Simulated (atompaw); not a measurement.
PBE PAW (atompaw) dataset for dysprosium, scalar-relativistic all-electron reference.

dysprosium, PAW, made with atompaw 4.2.0.5 (PBE, scalar-relativistic). Core [Kr] 4d10, reference 4f10 5s2 5p6 5d0 6s2 6p0. Waves: 5s (bound): rc 2.20 bohr; 6s (bound): rc 3.00 bohr; 5p (bound): rc 2.00 bohr; 6p (bound, empty): rc 2.75 bohr; 5d (bound, empty): rc 3.00 bohr; 5d channel at 5.15 Ry: rc 3.00 bohr; 4f (bound): rc 0.85 bohr; 4f channel at 4.95 Ry: rc 0.85 bohr. Local part: ultrasoft scheme with l = 4 at 0 Ry, radius 2.45 bohr. Core correction: smooth core density matched at 1.60 bohr. Augmentation charge: besselshape compensation charge, radius 2.55 bohr; PAW radius 3.00 bohr; waves and projectors: custom rrkj vanderbiltortho.

All-electron outer shells of the reference configuration (PBE, scalar-relativistic, ld1.x):

| shell | level (eV) | outermost node (bohr) | outermost maximum (bohr) |
| --- | --- | --- | --- |
| 4p | -291.60 | 0.28 | 0.51 |
| 4d | -153.01 | 0.26 | 0.53 |
| 5s | -48.92 | 0.63 | 1.16 |
| 5p | -25.35 | 0.67 | 1.33 |
| 6s | -3.75 | 1.57 | 3.48 |
| 4f | -3.11 | – | 0.54 |
| 5d | -1.17 | 0.76 | 2.11 |
| 6p | -1.16 | 1.93 | 4.82 |

Problem. Is a potential produced?

Solution. No. atompaw 4.2.0.5 stopped with "atompaw: The overlap operator has at least one negative eigenvalue!": the overlap operator built from these waves and projectors is not positive definite.

The atompaw run behind this lasted 38 s of wall time on one thread (processor not recorded).
